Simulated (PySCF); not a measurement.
H$_{2}$Al$_{2}$F$_{4}$, singlet, at a GFN2-xTB geometry (such geometries of metal compounds can be far from the true shape), with bond 5-1 at 1.8 times its length; HF/3-21G (PySCF).

Here is a job for PySCF.
```python
from pyscf import gto, scf

mol = gto.M(
    atom='''
Al    1.26899936    0.00390037    0.00215817
Al   -1.26899936   -0.00390037   -0.00215817
H    -0.00373604    1.21325691    0.00411433
F     2.02790463    0.00134015    1.44625611
F     2.64380813    0.01693293   -2.59255682
H     0.00373604   -1.21325691   -0.00411433
F    -2.03278201   -0.01114068    1.43935016
F    -2.02790463   -0.00134015   -1.44625611
''',
    basis='3-21g',
    verbose=4,
)

mf = scf.RHF(mol)
mf.kernel()
mo_i, mo_e, stable_i, stable_e = mf.stability(internal=True, external=True, return_status=True, nroots=6, tol=1e-6)
print('internally stable:', stable_i, ' externally stable:', stable_e)
if not stable_e:
    umf = mf.to_uhf() if not hasattr(mf, 'xc') else mf.to_uks()
    umf.scf_summary = {}
    umf.kernel(umf.make_rdm1(mo_e, umf.mo_occ))
```

It wrote (shortened):

```
PySCF version 2.14.0

[INPUT] verbose = 4
[INPUT] num. atoms = 8
[INPUT] num. electrons = 64
[INPUT] charge = 0
[INPUT] spin (= nelec alpha-beta = 2S) = 0
[INPUT] symmetry False subgroup None
[INPUT] Mole.unit = angstrom
[INPUT] Symbol           X                Y                Z      unit          X                Y                Z       unit  Magmom
[...]
nuclear repulsion = 323.958593001624
number of shells = 38
number of NR pGTOs = 120
number of NR cGTOs = 66
basis = 3-21g
ecp = {}

******** <class 'pyscf.scf.hf.RHF'> ********
method = RHF
initial guess = minao
damping factor = 0
level_shift factor = 0
DIIS = <class 'pyscf.scf.diis.CDIIS'>
diis_start_cycle = 1
diis_space = 8
diis_damp = 0
SCF conv_tol = 1e-09
SCF conv_tol_grad = None
SCF max_cycles = 50
direct_scf = True
direct_scf_tol = 1e-13
Set gradient conv threshold to 3.16228e-05
Initial guess from minao.
init E= -877.119152877723
cycle= 1 E= -877.764415318021  delta_E= -0.645  |g|= 1.09  |ddm|=  2.3
cycle= 2 E= -877.824125097531  delta_E= -0.0597  |g|=  1.1  |ddm|= 2.51
cycle= 3 E= -878.016847130331  delta_E= -0.193  |g|= 0.18  |ddm|= 1.44
cycle= 4 E= -878.024365479064  delta_E= -0.00752  |g|= 0.0605  |ddm|= 0.21
cycle= 5 E= -878.025349426164  delta_E= -0.000984  |g|= 0.0309  |ddm|= 0.0838
cycle= 6 E= -878.025586527955  delta_E= -0.000237  |g|= 0.00626  |ddm|= 0.0593
cycle= 7 E= -878.025598529736  delta_E= -1.2e-05  |g|= 0.00191  |ddm|= 0.0139
cycle= 8 E= -878.025599644621  delta_E= -1.11e-06  |g|= 0.000382  |ddm|= 0.00425
cycle= 9 E= -878.025599715044  delta_E= -7.04e-08  |g|= 7.74e-05  |ddm|= 0.00111
cycle= 10 E= -878.025599718975  delta_E= -3.93e-09  |g|= 1.89e-05  |ddm|= 0.000242
cycle= 11 E= -878.025599719353  delta_E= -3.78e-10  |g|= 8.63e-06  |ddm|= 6.27e-05
Extra cycle  E= -878.025599719444  delta_E= -9.05e-11  |g|= 6.48e-06  |ddm|= 2.22e-05
converged SCF energy = -878.025599719444
rhf_internal: lowest eigs of H = [0.36873445 0.37185781 0.95473239 1.13433368 1.18669871 1.22784165]
<class 'pyscf.scf.hf.RHF'> wavefunction is stable in the internal stability analysis
rhf_real2complex: lowest eigs of H = [0.0654577  0.06637424 0.11778978 0.27309144 0.2821337  0.29673441]
<class 'pyscf.scf.hf.RHF'> wavefunction is stable in the real -> complex stability analysis
rhf_external: lowest eigs of H = [-0.1843327   0.0352887   0.03679609  0.21745437  0.26155243  0.2774651 ]
<class 'pyscf.scf.hf.RHF'> wavefunction has an RHF/RKS -> UHF/UKS instability
internally stable: True  externally stable: False

******** <class 'pyscf.scf.uhf.UHF'> ********
method = UHF
initial guess = minao
damping factor = 0
level_shift factor = 0
DIIS = <class 'pyscf.scf.diis.CDIIS'>
diis_start_cycle = 1
diis_space = 8
diis_damp = 0
SCF conv_tol = 1e-09
SCF conv_tol_grad = None
SCF max_cycles = 50
direct_scf = True
direct_scf_tol = 1e-13
number electrons alpha = 32  beta = 32
Set gradient conv threshold to 3.16228e-05
init E= -877.918623766836
cycle= 1 E= -878.068024981251  delta_E= -0.149  |g|= 0.294  |ddm|= 0.752
cycle= 2 E= -878.091249766839  delta_E= -0.0232  |g|= 0.109  |ddm|= 0.242
cycle= 3 E= -878.095071954265  delta_E= -0.00382  |g|= 0.0189  |ddm|= 0.0731
cycle= 4 E= -878.095706972582  delta_E= -0.000635  |g|= 0.00486  |ddm|= 0.0641
cycle= 5 E= -878.095742324145  delta_E= -3.54e-05  |g|= 0.00234  |ddm|= 0.0116
cycle= 6 E= -878.095752694125  delta_E= -1.04e-05  |g|= 0.000698  |ddm|= 0.00726
cycle= 7 E= -878.09575446086  delta_E= -1.77e-06  |g|= 0.00018  |ddm|= 0.00427
cycle= 8 E= -878.095754502343  delta_E= -4.15e-08  |g|= 6.25e-05  |ddm|= 0.000497
cycle= 9 E= -878.09575450783  delta_E= -5.49e-09  |g|= 4.38e-05  |ddm|= 9.42e-05
cycle= 10 E= -878.095754512686  delta_E= -4.86e-09  |g|= 3.88e-05  |ddm|= 7.34e-05
cycle= 11 E= -878.095754518127  delta_E= -5.44e-09  |g|= 3.77e-05  |ddm|= 7.95e-05
cycle= 12 E= -878.095754539182  delta_E= -2.11e-08  |g|= 3.42e-05  |ddm|= 0.000325
cycle= 13 E= -878.095754592651  delta_E= -5.35e-08  |g|= 2.34e-05  |ddm|= 0.00106
cycle= 14 E= -878.095754628619  delta_E= -3.6e-08  |g|= 6.35e-06  |ddm|= 0.00157
cycle= 15 E= -878.095754629479  delta_E= -8.59e-10  |g|= 1.92e-06  |ddm|= 0.000245
Extra cycle  E= -878.095754629481  delta_E= -2.96e-12  |g|= 1.05e-06  |ddm|= 3.51e-06
converged SCF energy = -878.095754629481  <S^2> = 0.90466038  2S+1 = 2.1491025
```
